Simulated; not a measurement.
Results of a calculation; reference values are marked as such.
Pb+, 81 electrons, occupied as [Xe] 4f14 5d10 6s1.5 6p1 5f0.5 (fractional occupations, a model configuration).

Level of theory: Dirac Kohn-Sham, PW91, spin-unpolarised, spherical densities, finite nucleus; open shells fill j = l - 1/2 first; Fermi nuclear charge, rms radius 5.5012 fm (a radial shooting solver on a logarithmic mesh with Libxc functionals).

Energy parts (hartree):
part                       energy
total                 -20924.0087
kinetic                24330.3349
electron-nucleus      -52903.2928
Hartree                 8040.7058
exchange-correlation    -391.7566

Orbitals (lengths in bohr, moments of r in powers of bohr; r(max) is where P^2 peaks):
| orbital | occ. | eigenvalue (hartree) | <r^4> | <r^2> | <1/r> | r(max) |
|---|---|---|---|---|---|---|
| 1s1/2 | 2 | -3231.559 | 3.540e-07 | 0.0003576 | 101.2 | 0.009845 |
| 2s1/2 | 2 | -577.8813 | 0.00005072 | 0.005366 | 25.04 | 0.05739 |
| 2p1/2 | 2 | -555.2532 | 0.00002987 | 0.003774 | 25.01 | 0.04198 |
| 2p3/2 | 4 | -474.7786 | 0.00004819 | 0.004956 | 19.97 | 0.04969 |
| 3s1/2 | 2 | -139.0126 | 0.001831 | 0.03477 | 9.184 | 0.1615 |
| 3p1/2 | 2 | -128.7369 | 0.001585 | 0.03158 | 9.100 | 0.1504 |
| 3p3/2 | 4 | -110.7826 | 0.002253 | 0.03792 | 7.781 | 0.1660 |
| 3d3/2 | 4 | -93.78559 | 0.001477 | 0.02892 | 7.681 | 0.1289 |
| 3d5/2 | 6 | -89.96431 | 0.001640 | 0.03064 | 7.387 | 0.1331 |
| 4s1/2 | 2 | -31.77972 | 0.04012 | 0.1668 | 3.901 | 0.3628 |
| 4p1/2 | 2 | -27.32070 | 0.04228 | 0.1691 | 3.793 | 0.3603 |
| 4p3/2 | 4 | -22.92495 | 0.05920 | 0.2003 | 3.336 | 0.3919 |
| 4d3/2 | 4 | -15.63570 | 0.06835 | 0.2083 | 3.139 | 0.3832 |
| 4d5/2 | 6 | -14.81520 | 0.07554 | 0.2191 | 3.036 | 0.3927 |
| 4f5/2 | 6 | -5.37947 | 0.1159 | 0.2434 | 2.696 | 0.3476 |
| 4f7/2 | 8 | -5.19451 | 0.1226 | 0.2502 | 2.656 | 0.3521 |
| 5s1/2 | 2 | -5.68502 | 0.9634 | 0.8181 | 1.620 | 0.7900 |
| 5p1/2 | 2 | -4.16154 | 1.308 | 0.9393 | 1.497 | 0.8281 |
| 5p3/2 | 4 | -3.33911 | 1.934 | 1.138 | 1.329 | 0.9052 |
| 5d3/2 | 4 | -1.23627 | 5.953 | 1.869 | 1.037 | 1.054 |
| 5d5/2 | 6 | -1.14032 | 6.942 | 2.011 | 0.9972 | 1.086 |
| 5f5/2 | 0.5 | -0.07551 | 18070 | 110.4 | 0.1158 | 9.371 |
| 5f7/2 | 0 | -0.07550 | 18090 | 110.5 | 0.1157 | 9.373 |
| 6s1/2 | 1.5 | -0.80800 | 45.31 | 5.479 | 0.5818 | 1.931 |
| 6p1/2 | 1 | -0.50286 | 102.7 | 8.070 | 0.4763 | 2.265 |
| 6p3/2 | 0 | -0.42658 | 159.3 | 10.06 | 0.4221 | 2.530 |
| 6d3/2 | 0 | -0.15895 | 1965 | 34.24 | 0.2292 | 4.464 |
| 6d5/2 | 0 | -0.15541 | 2174 | 36.19 | 0.2226 | 4.598 |
| 7s1/2 | 0 | -0.21131 | 1963 | 36.56 | 0.2215 | 5.066 |

The highest occupied level is 5f5/2 at -2.055 eV. The configuration is held as typed, so some empty levels lie below it. The density falls to 0.001 e/bohr^3 at r = 4.03 bohr. Summed over all electrons, <r^2> = 106.8 bohr^2, which gives a Langevin (diamagnetic) susceptibility term of -84.6 x 10^-6 cm^3/mol. The electron density at the nucleus is 2.736e+06 e/bohr^3.

Run time: the calculation behind this took 0.44 s of wall time on one thread (processor not recorded).
